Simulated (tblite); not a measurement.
Compound: C4H11OPS.
Cartesian coordinates in Å at the GFN2-xTB level; atoms count from 1:
```
atom  x, y, z in Å
C1     2.682    0.003    0.025
O2     1.295   -0.171    0.189
C3     0.540    0.648   -0.661
P4    -1.256    0.325   -0.348
C5    -1.417    0.586    1.460
C6    -1.394   -1.491   -0.560
S7    -2.408    1.407   -1.473
H8     2.978    1.035    0.246
H9     3.166   -0.674    0.726
H10    2.992   -0.242   -0.998
H11    0.735    1.718   -0.482
H12    0.749    0.445   -1.724
H13   -0.652    0.023    1.990
H14   -2.411    0.264    1.768
H15   -1.312    1.651    1.663
H16   -0.631   -1.996    0.026
H17   -2.389   -1.801   -0.241
H18   -1.275   -1.723   -1.618
```

All values are computed: GFN2-xTB (tblite) harmonic vibrations without scaling, gas phase. Errors from tens to a few hundred cm⁻¹ against measured bands are possible. One conformer, not necessarily the lowest.

Harmonic wavenumbers (cm⁻¹): 64.6, 82.3, 101.2, 146.2, 170.3, 186.5, 198.5, 220.7, 232.8, 248.8, 278.8, 367.0, 613.7, 732.0, 746.0, 748.3, 772.6, 813.8, 870.6, 875.7, 907.0, 985.1, 1102.9, 1129.1, 1155.5, 1162.7, 1262.7, 1295.6, 1299.3, 1405.6, 1406.2, 1414.9, 1419.6, 1427.4, 1448.3, 1465.4, 1486.8, 2816.8, 2847.0, 2910.1, 2930.2, 2995.8, 2996.6, 3001.0, 3003.0, 3018.9, 3023.4, 3028.9.

A = 2864, B = 1022, C = 962.1 MHz; mass 138.027 u (most abundant isotopes); point group Cs, symmetry number 1.

**Question.** Zero-point energy?

**Answer.** ½Σν̃ = 31408 cm⁻¹ = 375.73 kJ/mol.

**Question.** Give the ideal-gas entropy at 400 K and 1 bar in the rigid-rotor, harmonic-oscillator model (classical rotation).

**Answer.** Translation 176.42, rotation 125.52, vibration 176.43: S = 478.4 J/(mol K).

**Question.** And Cp and H(400 K) − H(0)?

**Answer.** Cp = 197.33 J/(mol K), of which vibrations give 164.07 (their classical limit is 48 R = 399.1); H(400 K) − H(0) = 49.29 kJ/mol without the zero-point energy, 35.98 from vibrations.

**Question.** What must be added to the electronic energy to get the Gibbs energy at 400 K and 1 bar?

**Answer.** ZPE + [H(400 K) − H(0)] − T·S = 375.73 + 49.29 − 191.35 = 233.67 kJ/mol.

**Question.** Blend soft modes into free rotors: weight 1/[1 + (100 cm⁻¹/ν̃)⁴] for the oscillator and the rest for a rotor with moment μB/(μ + B), μ = h/(8π²ν), B = 10⁻⁴⁴ kg m². What vibrational entropy results?

**Answer.** 166.17 J/(mol K) in place of 176.43, which changes −T·S at 400 K by +4.10 kJ/mol.

**Question.** Which modes carry the vibrational entropy at 400 K?

**Answer.** 64.6 cm⁻¹: 20.47; 82.3 cm⁻¹: 18.47; 101.2 cm⁻¹: 16.76; 146.2 cm⁻¹: 13.75; 170.3 cm⁻¹: 12.52; 186.5 cm⁻¹: 11.79 J/(mol K); the other 42 give 82.67 together.

Hindered rotation and anharmonicity are outside this model. Other conformers, if any are populated, would add a mixing term that is left out.

Run time: the GFN2-xTB harmonic vibrations run behind this (18 atoms in its input) took 0.63 s of wall time on one thread of Arm Neoverse V1. The host was shared with other jobs, which can slow a run.
